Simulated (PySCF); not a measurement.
The group X on SiH2Cl-X is varied. Isolated molecules, 0 K electronic values unless said otherwise. One relaxed conformer stands for each flexible species; it need not be the lowest. Strings in code marks are SMILES. In the def2 sets, heavy atoms carry core potentials. All members: neutral, multiplicity 1. Level: PBE0-D4/def2-TZVP (PySCF), beside PBE-D3(BJ)/def2-TZVP // PBE0-D4/def2-TZVP (PySCF) at the same geometries.  Orbital energies are measured against the vacuum level.

| species | HOMO, PBE (eV) | HOMO, PBE0-D4 (eV) |
|---|---|---|
| `N#C[SiH2]Cl` | -8.28 | -9.66 |
| `C#C[SiH2]Cl` | -7.31 | -8.55 |
| `S[SiH2]Cl` (H–S–Si–Cl torsion 70°) | -6.68 | -7.92 |
| `O=C[SiH2]Cl` (O–C–Si–Cl torsion 180°) | -5.97 | withheld |
| `S=C[SiH2]Cl` (S–C–Si–Cl torsion 180°) | -5.66 | -6.85 |
| `C[S@@](=O)[SiH2]Cl` (O–S–Si–Cl torsion 174°) | -5.49 | -6.78 |

Question: Fit y = a + b·x, y being the HOMO at the first level, to the 5 complete rows by least squares, with x = the PBE value in eV. Give a, b and the rms residual, and predict the withheld value.

Answer: Means of the 5 rows: x̄ = -6.684, ȳ = -7.952 eV. Σ(x − x̄)² = 5.4133 and Σ(x − x̄)(y − ȳ) = 5.6283, so b = 1.040 and a = ȳ − b·x̄ = -1.001 eV. The rms residual is 0.049 eV. At x = -5.97 the line gives -7.21 eV. The run for `O=C[SiH2]Cl` (O–C–Si–Cl torsion 180°) gave -7.42 eV, so the line is off by 0.21 eV, more than twice the rms residual.

Codes: PySCF.
